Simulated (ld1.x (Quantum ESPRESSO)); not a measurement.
LDA (PZ) PAW dataset for Ni, scalar-relativistic all-electron reference.

- Element: nickel
- Generator: ld1.x (Quantum ESPRESSO) 7.5
- Type: PAW
- Functional: LDA (PZ)
- Relativity: scalar-relativistic
- Frozen core: [Ar]
- Valence charge: 10
- Reference configuration: 3d9 4s1 4p0
- Partial waves: 4s (bound): rcut 1.75, rcutus 1.85 bohr; 4s channel at 0.2 Ry: rcut 1.75, rcutus 1.85 bohr; 4p (bound, empty): rcut 3.35, rcutus 3.70 bohr; 4p channel at 1.8 Ry: rcut 3.35, rcutus 3.70 bohr; 3d (bound): rcut 1.05, rcutus 1.35 bohr; 3d channel at 3.9 Ry: rcut 1.05, rcutus 1.35 bohr
- Local potential: all-electron potential smoothed inside 3.55 bohr (lloc = -2)
- Core correction: Bessel-smoothed model core inside 1.35 bohr
- Augmentation charge: PSQ, radius 0.80 bohr

Does the generator finish with these settings?

No. ld1.x (Quantum ESPRESSO) 7.5 stopped with "run_pseudo: Errors in PS-KS equation": the pseudo-atom solver did not find the valence states with the expected number of nodes, which is the usual sign of a ghost state. Before that it printed "Warning: n=1, l=0 expected 0 nodes, found 1".

The run behind this lasted 1.2 s of wall time on one thread (processor not recorded).
